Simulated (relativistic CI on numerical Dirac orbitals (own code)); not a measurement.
**U5+: M4,5 absorption edge**

Computed with this model: Dirac-Coulomb-Breit CI, orbitals from a KLI potential per configuration, model QED (radiative potential, 1s self-energy scaled to tabulated hydrogen-like ionisation energies), multiplet model of core-to-valence dipole absorption, unscaled Slater integrals; configurations [Rn] 5f → [Ar] 3d9 4s2 4p6 4d10 4f14 5s2 5p6 5d10 5f2 6s2 6p6; 300 K; Lorentzian 1.8 eV and Gaussian 0.5 eV FWHM. Energies are those of the free ion, without screening or charge transfer. The branching ratio is the share of the lower-energy edge in the whole absorption, uncertain by about 0.02 where the edges overlap. S is read from ⟨S²⟩ = S(S + 1).

free ion: ground-state S = 0.50, centroid 3620.46 eV, branching ratio 0.649. Peaks (eV, height): 3559.8 (100), 3733.0 (50).

The statistical ratio of this edge is 3/5 = 0.600. Values above it arise where the holes sit mainly in the j = l + 1/2 valence subshell or the ground state has high spin; values below it where core-valence Coulomb terms move weight to the upper edge, as in nearly empty shells. At deep edges of heavy elements the radial integrals of the two core levels differ, which raises the baseline.

Strongest unbroadened transitions for free ion:

| Energy (eV) | Relative strength |
| --- | --- |
| 3557.59 | 6.5 |
| 3557.69 | 8.7 |
| 3558.61 | 61.4 |
| 3559.22 | 13.9 |
| 3559.51 | 8.3 |
| 3559.92 | 100.0 |
| 3560.05 | 27.0 |
| 3560.43 | 25.0 |
| 3731.69 | 5.3 |
| 3731.89 | 21.6 |
| 3732.42 | 7.2 |
| 3732.44 | 12.6 |
| 3733.07 | 9.9 |
| 3733.16 | 41.3 |
| 3733.33 | 5.8 |
| 3734.56 | 7.4 |
| 3734.71 | 5.1 |
| 3734.90 | 10.7 |
